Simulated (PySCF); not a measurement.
SMILES [GeH3][SiH2]C#C (C2H6GeSi) (CAM-B3LYP/def2-SVP optimised geometry):

```
10

C      2.151    -1.101     0.000
C      0.940    -1.137     0.000
Si    -0.897    -1.137     0.000
Ge    -1.689     1.110     0.000
H      3.226    -1.074     0.000
H     -1.383    -1.854     1.209
H     -1.383    -1.854    -1.209
H     -1.190     1.854    -1.247
H     -1.191     1.854     1.248
H     -3.226     1.134    -0.001
```

Level of theory: PySCF 2.14.0 with CAM-B3LYP/def2-TZVP.

Q: What are the frontier orbital energies and the dipole moment?

A: HOMO-2 -10.47 eV, HOMO-1 -9.66 eV, HOMO -9.10 eV, LUMO 0.73 eV, LUMO+1 0.93 eV; dipole moment 0.41 D.

On the same geometry PBE/def2-TZVP (PySCF) gives HOMO-2 -7.86 eV, HOMO-1 -7.10 eV, HOMO -6.73 eV, LUMO -1.25 eV, LUMO+1 -1.15 eV; dipole moment 0.37 D.

Meta-Löwdin charges at CAM-B3LYP/def2-TZVP: C1 -0.15, C2 -0.29, Si3 0.45, Ge4 0.13, H5 0.18, H6 -0.08, H7 -0.08, H8 -0.05, H9 -0.05, H10 -0.05.
